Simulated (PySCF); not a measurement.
**Question.** Give a PBE0-D3(BJ)/def2-SVP geometry of Fe(TeMe2)(CO)4, `C[Te](C)->[Fe](<-[C-]#[O+])(<-[C-]#[O+])(<-[C-]#[O+])<-[C-]#[O+]`. (Singlet state.)

**Answer.** 
```xyz
18
C6H6FeO4Te angstrom
Fe     0.4029    0.6032   -1.2341
Te     0.2970    0.5633    1.2989
C      0.8928   -1.4475    1.7430
C     -1.7807    0.2059    1.6890
H      0.2960   -2.1344    1.1298
H      0.7533   -1.6458    2.8134
H      1.9543   -1.5326    1.4754
H     -2.1136   -0.6458    1.0826
H     -1.9222    0.0104    2.7598
H     -2.3255    1.1119    1.3932
C      0.4609    0.6283   -2.9896
O      0.4935    0.6404   -4.1339
C      2.1674    0.4658   -1.1113
O      3.3110    0.3641   -1.0428
C     -0.3194    2.2259   -1.1905
O     -0.7894    3.2754   -1.1749
C     -0.5949   -0.8584   -1.2366
O     -1.2398   -1.8132   -1.1936
```

Any rigid rotation of these coordinates is as good. Atoms count from 1 in this order. Fe1 (iron bonded to 4 C and Te) is trigonal bipyramidal (τ5 = (β − α)/60° = 0.96 from the two widest angles, 179.5° and 121.7° (0 for a square pyramid, 1 for a trigonal bipyramid)). The 4 C–Fe bonds span 1.757 Å (Fe1–C11) to 1.777 Å (Fe1–C15), a spread of 0.020 Å. Te2 (tellurium bonded to 2 C and Fe) is pyramidal (angles 103.0°, 102.1° and 94.3°, sum 299.4°, 1.06 Å off the plane of its three neighbours). Of the pairs four or more bonds apart, H8···C17 is among the closest relative to their van der Waals radii: 2.78 Å, 96 % of the sum of Bondi's values.

Bonds between heavy atoms (Å): Fe1–Te2 2.536, Fe1–C11 1.757, Fe1–C13 1.774, Fe1–C15 1.777, Fe1–C17 1.770, Te2–C3 2.144, Te2–C4 2.144, C11–O12 1.145, C13–O14 1.150, C15–O16 1.150, C17–O18 1.153.

Method: PBE0-D3(BJ)/def2-SVP geometry optimisation, gas phase, def2 core potentials past Kr in PySCF 2.14.0.

Point group: near Cs, missed by 0.22 Å at most; the miss may be what the optimiser left on a soft mode. Stationary, but not proved a minimum.

The run took 7.8 min of wall time on an Arm Neoverse V2 with one thread, shared host with 192 logical CPUs at a one-minute load of 158, and the process peaked at 1.4 GiB of memory. That covers the optimisation of the geometry.
